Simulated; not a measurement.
Values are calculated unless marked as measured or tabulated.
At61+, 24 electrons, occupied as [Ar] 3d6. Level of theory: Dirac Kohn-Sham, BLYP, spin-unpolarised, spherical densities, finite nucleus; open shells fill j = l - 1/2 first; Fermi nuclear charge, rms radius 5.5391 fm (a radial shooting solver on a logarithmic mesh with Libxc functionals).

Spin-orbit splittings of the eigenvalues, e(l+1/2) - e(l-1/2), with zeta = 2 splitting/(2l+1) and mean radii in bohr:

| shell | occ. | splitting (eV) | zeta (eV) | <r> j=l-1/2 | <r> j=l+1/2 |
|---|---|---|---|---|---|
| 2p | 6 | 2624 | 1750 | 0.05171 | 0.06088 |
| 3p | 6 | 648.2 | 432.1 | 0.1495 | 0.1643 |
| 3d | 6 | 141.7 | 56.67 | 0.1411 | 0.1456 |
| 4p | 0 | 234.7 | 156.4 | 0.3029 | 0.3242 |

Time and hardware: the run behind this took 0.08 s of wall time on one thread (processor not recorded).
